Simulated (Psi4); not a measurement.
C$_{2}$H$_{7}$BF$_{2}$O (SMILES COC.FBF), singlet, at a GFN2-xTB geometry; Psi4 with PBE0/STO-3G.

Here is a job for Psi4.
```
memory 2 GB

molecule mol {
0 1
  B    -0.272685   -0.982499    0.335064
  H     0.051267   -1.978721   -0.210928
  F     0.461951   -0.618079    1.417806
  F    -1.596967   -0.802762    0.529509
  C     1.486130    0.301128   -1.098242
  O     0.099508    0.277289   -0.792696
  C    -0.366926    1.536829   -0.317643
  H     2.083019    0.499144   -0.203800
  H     1.746379   -0.677445   -1.495534
  H     1.674361    1.070393   -1.850434
  H    -0.214712    2.290901   -1.092510
  H     0.155262    1.826218    0.598009
  H    -1.428291    1.423524   -0.109084
}

set basis sto-3g
set reference rks

energy('pbe0')
print_variables()
```

Output, abridged:

```
   => Loading Basis Set <=

    Name: STO-3G
    Role: ORBITAL
    Keyword: BASIS

         ---------------------------------------------------------
                                   SCF
               by Justin Turney, Rob Parrish, Andy Simmonett
                          and Daniel G. A. Smith
                              RKS Reference
         ---------------------------------------------------------

  ==> Geometry <==

    Molecular point group: c1
    Full point group: C1

    Geometry (in Angstrom), charge = 0, multiplicity = 1:

       Center              X                  Y                   Z               Mass
    ------------   -----------------  -----------------  -----------------  -----------------
         B           -0.216005629162    -0.911386408536     0.266181738213    11.009305360000
         H            0.107946370838    -1.907608408536    -0.279810261787     1.007825032230
         F            0.518630370838    -0.546966408536     1.348923738213    18.998403162730
         F           -1.540287629162    -0.731649408536     0.460626738213    18.998403162730
         C            1.542809370838     0.372240591464    -1.167124261787    12.000000000000
         O            0.156187370838     0.348401591464    -0.861578261787    15.994914619570
         C           -0.310246629162     1.607941591464    -0.386525261787    12.000000000000
         H            2.139698370838     0.570256591464    -0.272682261787     1.007825032230
         H            1.803058370838    -0.606332408536    -1.564416261787     1.007825032230
         H            1.731040370838     1.141505591464    -1.919316261787     1.007825032230
         H           -0.158032629162     2.362013591464    -1.161392261787     1.007825032230
         H            0.211941370838     1.897330591464     0.529126738213     1.007825032230
         H           -1.371611629162     1.494636591464    -0.177966261787     1.007825032230

  Running in c1 symmetry.

  Rotational constants: A =      0.16319  B =      0.09507  C =      0.07834 [cm^-1]
  Rotational constants: A =   4892.23019  B =   2850.23356  C =   2348.49693 [MHz]
  Nuclear repulsion =  266.018464189018744

  Charge       = 0
  Multiplicity = 1
  Electrons    = 50
  Nalpha       = 25
  Nbeta        = 25

  ==> Algorithm <==

  SCF Algorithm Type is DF.
  DIIS enabled.
  MOM disabled.
  Fractional occupation disabled.
  Guess Type is SAD.
  Energy threshold   = 1.00e-06
  Density threshold  = 1.00e-06
  Integral threshold = 1.00e-12

  ==> Primary Basis <==

  Basis Set: STO-3G
    Blend: STO-3G
    Number of shells: 25
    Number of basis functions: 37
    Number of Cartesian functions: 37
    Spherical Harmonics?: true
    Max angular momentum: 1

  ==> DFT Potential <==

   => LibXC <=

    Version 7.1.2
    S. Lehtola, C. Steigemann, M. J. T. Oliveira, and M. A. L. Marques,  SoftwareX 7, 1–5 (2018) (10.1016/j.softx.2017.11.002)

   => Composite Functional: PBE0 <=

    PBE0 Hyb-GGA Exchange-Correlation Functional

    C. Adamo and V. Barone,  J. Chem. Phys. 110, 6158 (1999) (10.1063/1.478522)
    M. Ernzerhof and G. E. Scuseria,  J. Chem. Phys. 110, 5029 (1999) (10.1063/1.478401)

    Deriv               =              1
    GGA                 =           TRUE
    Meta                =          FALSE

    Exchange Hybrid     =           TRUE
    MP2 Hybrid          =          FALSE

   => Exchange Functionals <=

    0.7500   Perdew, Burke & Ernzerhof

   => Exact (HF) Exchange <=

    0.2500               HF

   => Correlation Functionals <=

    1.0000   Perdew, Burke & Ernzerhof

   => LibXC Density Thresholds  <==

    XC_HYB_GGA_XC_PBEH:  1.00E-15

   => Molecular Quadrature <=

    Radial Scheme          =       TREUTLER
    Pruning Scheme         =           NONE
    Nuclear Scheme         =       TREUTLER

    Blocking Scheme        =         OCTREE
    BS radius alpha        =              1
    Pruning alpha          =              1
    Radial Points          =             75
    Spherical Points       =            302
    Total Points           =         274883
    Total Blocks           =           2095
    Max Points             =            256
    Max Functions          =             35
    Weights Tolerance      =       1.00E-15

   => Loading Basis Set <=

    Name: (STO-3G AUX)
    Role: JKFIT
    Keyword: DF_BASIS_SCF

  ==> Integral Setup <==

  SCF_SUBTYPE=INCORE selected. In-core MEM_DF algorithm will be used.
  Using in-core AOs.

  ==> MemDFJK: Density-Fitted J/K Matrices <==

    J tasked:                   Yes
    K tasked:                   Yes
    wK tasked:                   No
    Algorithm:                 Core
    Schwarz Cutoff:           1E-12
    Mask sparsity (%):       1.4609
    Fitting Condition:        1E-10

   => Auxiliary Basis Set <=

  Basis Set: (STO-3G AUX)
    Blend: DEF2-UNIVERSAL-JKFIT
    Number of shells: 192
    Number of basis functions: 582
    Number of Cartesian functions: 686
    Spherical Harmonics?: true
    Max angular momentum: 4

  Minimum eigenvalue in the overlap matrix is 2.3016236619E-01.
  Reciprocal condition number of the overlap matrix is 9.5605205068E-02.
    Using symmetric orthogonalization.

  ==> Pre-Iterations <==

  SCF Guess: Superposition of Atomic Densities via on-the-fly atomic UHF (no occupation information).

   -------------------------
    Irrep   Nso     Nmo
   -------------------------
     A         37      37
   -------------------------
    Total      37      37
   -------------------------

  ==> Iterations <==

                           Total Energy        Delta E     RMS |[F,P]|

   @DF-RKS iter SAD:  -371.95164816122934   -3.71952e+02   0.00000e+00
   @DF-RKS iter   1:  -374.66651739957638   -2.71487e+00   8.27603e-03 DIIS/ADIIS
   @DF-RKS iter   2:  -374.67889125913081   -1.23739e-02   8.08836e-03 DIIS/ADIIS
   @DF-RKS iter   3:  -374.73377005802638   -5.48788e-02   7.77220e-04 DIIS/ADIIS
   @DF-RKS iter   4:  -374.73418613968744   -4.16082e-04   3.04326e-04 DIIS/ADIIS
   @DF-RKS iter   5:  -374.73425599157292   -6.98519e-05   3.55737e-05 DIIS
   @DF-RKS iter   6:  -374.73425710824347   -1.11667e-06   8.45523e-06 DIIS
   @DF-RKS iter   7:  -374.73425717234102   -6.40975e-08   1.42598e-06 DIIS
   @DF-RKS iter   8:  -374.73425717413261   -1.79159e-09   5.34134e-07 DIIS
  Energy and wave function converged.

  ==> Post-Iterations <==

   Electrons on quadrature grid:
      Ntotal   =   49.9999227781 ; deviation = -7.722e-05

    Orbital Energies [Eh]
    ---------------------

    Doubly Occupied:

       1A    -24.363858     2A    -24.358942     3A    -19.101784
       4A    -10.144708     5A    -10.142643     6A     -6.572238
       7A     -1.103662     8A     -1.064462     9A     -1.035533
      10A     -0.755189    11A     -0.675805    12A     -0.523934
      13A     -0.498131    14A     -0.492808    15A     -0.425586
      16A     -0.405021    17A     -0.397215    18A     -0.344541
      19A     -0.323180    20A     -0.297065    21A     -0.261038
      22A     -0.200134    23A     -0.171374    24A     -0.159151
      25A     -0.149878

    Virtual:

      26A      0.230540    27A      0.335122    28A      0.338186
      29A      0.411016    30A      0.425636    31A      0.431303
      32A      0.439347    33A      0.453973    34A      0.479728
      35A      0.545768    36A      0.566360    37A      0.629679

    Final Occupation by Irrep:
              A
    DOCC [    25 ]
    NA   [    25 ]
    NB   [    25 ]

  @DF-RKS Final Energy:  -374.73425717413261

   => Energetics <=

    Nuclear Repulsion Energy =            266.0184641890187436
    One-Electron Energy =               -1048.1506162782548017
    Two-Electron Energy =                 443.0576061649616122
    DFT Exchange-Correlation Energy =     -35.6597112498581055
    Empirical Dispersion Energy =           0.0000000000000000
    VV10 Nonlocal Energy =                  0.0000000000000000
    Total Energy =                       -374.7342571741326083

Computation Completed

Properties will be evaluated at   0.000000,   0.000000,   0.000000 [a0]

Properties computed using the SCF density matrix

 Multipole Moments:

 ------------------------------------------------------------------------------------
     Multipole            Electronic (a.u.)      Nuclear  (a.u.)        Total (a.u.)
 ------------------------------------------------------------------------------------

 L = 1.  Multiply by 2.5417464519 to convert [e a0] to [Debye]
 Dipole X            :         -4.6371787            5.3554320            0.7182533
 Dipole Y            :         -5.3281716            6.7191737            1.3910021
 Dipole Z            :          5.7013914           -6.5084380           -0.8070467
 Magnitude           :                                                    1.7612776

 ------------------------------------------------------------------------------------

  Variable Map:
  ----------------------------------------------------------------------------
  "CURRENT ENERGY"              =>    -374.734257174133
  "CURRENT REFERENCE ENERGY"    =>    -374.734257174133
  "DD SOLVATION ENERGY"         =>       0.000000000000
  "DFT FUNCTIONAL TOTAL ENERGY" =>    -374.734257174133
  "DFT TOTAL ENERGY"            =>    -374.734257174133
  "DFT VV10 ENERGY"             =>       0.000000000000
  "DFT XC ENERGY"               =>     -35.659711249858
  "GRID ELECTRONS ALPHA"        =>      24.999961389034
  "GRID ELECTRONS BETA"         =>      24.999961389034
  "GRID ELECTRONS TOTAL"        =>      49.999922778068
  "NUCLEAR REPULSION ENERGY"    =>     266.018464189019
  "ONE-ELECTRON ENERGY"         =>   -1048.150616278255
  "PCM POLARIZATION ENERGY"     =>       0.000000000000
  "PE ENERGY"                   =>       0.000000000000
  "SCF ITERATION ENERGY"        =>    -374.734257174133
  "SCF ITERATIONS"              =>       8.000000000000
  "SCF TOTAL ENERGY"            =>    -374.734257174133
  "TWO-ELECTRON ENERGY"         =>     443.057606164962
  "XC GRID RADIAL POINTS"       =>      75.000000000000
  "XC GRID SPHERICAL POINTS"    =>     302.000000000000
  "XC GRID TOTAL POINTS"        =>  274883.000000000000

  Array Variable Map:
  ----------------------------------------------------------------------------
  "CURRENT DIPOLE"              =>       0.718253290861 ... -0.807046653835 1 by 3
  "SCF DIPOLE"                  =>       0.718253290861 ... -0.807046653835 1 by 3
  "SCF TOTAL ENERGIES"          =>    -371.951648161229 ... -374.734257174133 1 by 9
```
